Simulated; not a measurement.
# Energy profile

The step: CH₄AlCl ([CH3][AlH][Cl]) + HBr → CH₃AlBrCl ([CH3][Al]([Cl])[Br]) + H₂; bonds formed: H2–H5; dative contacts that become bonds: Al1–Br6; bonds broken: Al1–H2, H5–Br6 (atoms numbered as in the saddle structure below).

Al1  (0.107, -0.511, 0.481)
H2  (0.464, -1.856, -0.359)
C3  (-1.143, 0.803, -0.195)
Cl4  (0.561, -0.672, 2.529)
H5  (1.713, -1.122, -0.781)
Br6  (2.496, 0.154, -0.703)
H7  (-0.902, 1.799, 0.186)
H8  (-1.135, 0.841, -1.286)
H9  (-2.161, 0.565, 0.128)
(Å)

Electronic energies by CCSD(T) at an estimated basis limit (MP2 extrapolated from triple and quadruple zeta, plus CCSD(T) − MP2 in triple zeta), on PBE0-D4/def2-TZVP structures; CH₅AlBrCl, closed shell; no counterpoise correction. Program: an electronic-structure code. Basis: def2-TZVPP and def2-QZVPP. Cores are frozen in the correlated methods. Filled d shells of the heavier atoms are correlated. The def2 sets are not built for correlating such inner shells, so the correlated values are less sure here. Extrapolation: Hartree–Fock as exp(−7.88 √X), correlation as X^−2.97.

Problem. Give the profile in kJ/mol, counted from the separated reactants. (An estimate is asked for; the value comes from the calculation.)

Solution. Computed:
```json
{"point": "separated: CH₄AlCl (linked as [CH3][AlH][Cl]; Al1, H2, C3, Cl4, H7, H8, H9; singlet) + HBr (H5, Br6; singlet)", "kJ/mol": "0.0"}
{"point": "start structure", "kJ/mol": "-31.6"}
{"point": "saddle", "kJ/mol": "-7.5"}
{"point": "end structure", "kJ/mol": "-158.1"}
{"point": "separated: CH₃AlBrCl (linked as [CH3][Al]([Cl])[Br]; Al1, C3, Cl4, Br6, H7, H8, H9; singlet) + H₂ (H2, H5; singlet)", "kJ/mol": "-150.7"}
```
The saddle lies below the separated reactants: the barrier is submerged.

The T1 diagnostic stays at or below 0.009.

For scale, one of the runs: CCSD(T)/def2-TZVPP, 233 basis functions, launched by `dft run in.yaml --threads 8 --pin off --events-out ev --progress --plain --max-ram 19148MiB`. Hardware: 8 CPU threads of an Intel Xeon Platinum 8488C, shared host. Wall time 47 s; peak host memory 4 GiB.
